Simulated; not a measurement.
F$_{3}$Y, triplet, at a GFN2-xTB geometry (such geometries of metal compounds can be far from the true shape) (an excited state: the ground state of YF$_{3}$ is a closed-shell singlet) (core potentials on Y).

The program was given this input:
Input:
```yaml
crystal:
  periodic: [false, false, false]
  atoms:
    - {symbol: Y, position_ang: [0.02418329, -0.04764257, -0.10967719]}
    - {symbol: F, position_ang: [-1.64677441, -0.92126162, 0.23309831]}
    - {symbol: F, position_ang: [-0.02509880, 1.80595032, -0.59400106]}
    - {symbol: F, position_ang: [1.56707893, -0.67823755, 0.83617056]}
basis:
  gaussian:
    orbitals: def2-SVP
hamiltonian:
  xc: pbe
magnetization: {spin_polarized: true, initial_magnetization: 2}
```

Question: Predict the number of basis functions from PBE/def2-SVP.

Answer: 73

Question: Estimate the <S^2> that PBE/def2-SVP returns for this input.

Answer: 2.002

Question: Estimate the total energy that PBE/def2-SVP returns for this input.

Answer: -337.3711 Eh

Question: Roughly what does it cost on one core?

Answer: around 30 core-seconds (rough).
